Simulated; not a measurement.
Cost and result up the ladder for RhCl diphenylporphyrin (C32H20ClN4Rh) (58 atoms). Charge 0, multiplicity 1. Geometry: PBE-D4/def2-SVP.

Cartesian coordinates in Å:
```
C -6.4530 -2.9462 3.2269
C -5.3024 -2.7778 4.0133
C -4.1332 -2.2488 3.4462
C -4.1023 -1.8823 2.0857
C -5.2608 -2.0542 1.3023
C -6.4295 -2.5834 1.8708
C -2.8556 -1.3179 1.4814
C -2.6815 0.0751 1.5130
C -3.6310 1.0058 2.0883
C -3.1162 2.2631 1.9057
C -1.8528 2.1048 1.2223
N -1.5951 0.7650 1.0091
C -1.0202 3.1578 0.8438
C 0.2109 3.0448 0.1982
C 1.0526 4.1625 -0.1632
C 2.1592 3.6439 -0.7842
C 1.9937 2.2049 -0.8053
N 0.8089 1.8600 -0.1830
C 2.9113 1.3089 -1.3773
C 4.1466 1.8750 -2.0031
C 4.1577 2.2308 -3.3665
C 5.3173 2.7617 -3.9517
C 6.4771 2.9425 -3.1816
C 6.4734 2.5902 -1.8228
C 5.3146 2.0594 -1.2363
C 2.7412 -0.0847 -1.4015
C 3.6799 -1.0137 -1.9968
C 3.1519 -2.2689 -1.8388
C 1.8935 -2.1114 -1.1459
N 1.6694 -0.7770 -0.8702
C 1.0411 -3.1612 -0.8046
C -0.1710 -3.0514 -0.1236
C -1.0190 -4.1680 0.2263
C -2.1124 -3.6514 0.8719
C -1.9348 -2.2143 0.9154
N -0.7349 -1.8719 0.3211
H -7.3701 -3.3612 3.6721
H -5.3144 -3.0602 5.0773
H -3.2284 -2.1149 4.0586
H -5.2369 -1.7682 0.2399
H -7.3285 -2.7130 1.2491
H -4.5709 0.7158 2.5694
H -3.5447 3.2264 2.2067
H -1.3653 4.1741 1.0812
H 0.8147 5.2129 0.0422
H 3.0223 4.1761 -1.1979
H 3.2457 2.0871 -3.9655
H 5.3140 3.0361 -5.0177
H 7.3864 3.3590 -3.6414
H 7.3796 2.7295 -1.2135
H 5.3066 1.7815 -0.1712
H 4.6229 -0.7245 -2.4724
H 3.5710 -3.2306 -2.1576
H 1.3573 -4.1729 -1.0962
H -0.7918 -5.2168 0.0016
H -2.9734 -4.1836 1.2894
Rh -0.0090 0.0014 -0.0170
Cl -1.0816 0.1741 -2.0224
```

The program on 4 threads of AMD EPYC 7R13 on a shared host and a share (37 GiB) of an NVIDIA H100 80GB HBM3. Times are rough, and most runs start from the orbitals of an earlier one. No level here is sound enough to serve as a yardstick. Binding counts from free atoms at the same level (C triplet, N quartet, H doublet, Rh quartet, Cl doublet; other spins of the atoms weren't run), without zero-point energy or a counterpoise term.

In the def2 sets Rh takes a core potential; there is no spin–orbit coupling. Single mean-field runs in def2-SVP, def2-TZVP are fitted with def2-universal-jkfit.

Run but left out: HF/def2-TZVP (restricted singlet, unstable in another Hartree–Fock run and untested here); MP2/def2-SVP (restricted singlet, unstable towards broken spin symmetry).

```csv
level,functions,binding energy per atom (eV),remarks
PBE-D4/def2-SVP,653,5.73,–
revPBE-D4/def2-TZVP (with forces),1313,5.48,restricted SCF unstable in HF
r2SCAN-D4/def2-TZVP,1313,5.41,restricted SCF unstable in HF
PBE0-D4/def2-TZVP,1313,5.47,restricted SCF unstable in HF
PBE0-D4/def2-SVP,653,5.57,restricted SCF unstable in HF
PBE-D4/def2-TZVP (with forces),1313,5.63,restricted SCF unstable in HF
```

Estimate how long each takes.

PBE-D4/def2-SVP 4.4 s; PBE0-D4/def2-SVP 5.5 s; PBE0-D4/def2-TZVP 7.5 s; r2SCAN-D4/def2-TZVP 8.5 s; PBE-D4/def2-TZVP (with forces) 9 s; revPBE-D4/def2-TZVP (with forces) 10 s. On shared hardware such times vary by a factor of up to 3.
